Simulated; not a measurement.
The gradient vanishes at this geometry of [arsine]+ (point group C3v).

```xyz
4

As    -0.0037    -0.0028     0.3058
H     -0.8329    -1.1698    -0.1227
H     -0.5956     1.3087    -0.0971
H      1.4322    -0.1361    -0.0861
```
Charge +1, spin multiplicity 2.

Is this stationary point a minimum or a saddle point for r2SCAN/def2-TZVP, unrestricted? Give the evidence from the Hessian.

Minimum. Harmonic wavenumbers (cm⁻¹): 657, 922, 923, 2288, 2358, 2358. No other multiplicity that converged ends lower. At this point <S²> = 0.75.
